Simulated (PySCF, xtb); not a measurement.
B(Cl)(OH)2(NH3) (BClH₅NO₂), SMILES N.OB(O)Cl (of its parts, which are bonded in the computed structure), neutral, multiplicity 1.

GFN2-xTB (xtb) at its own geometry gives an orbital gap of 7.89 eV and a dipole moment of 7.23 D.

The structure is a stationary point at PBE0-D3(BJ)/def2-SVP. Other conformers were not sampled.

What does B3LYP/def2-TZVP (PySCF) give? (An estimate is asked for; the answer gives what the named calculation found.)

gap 7.18 eV (levels -7.46 and -0.28 eV), dipole 4.18 D.
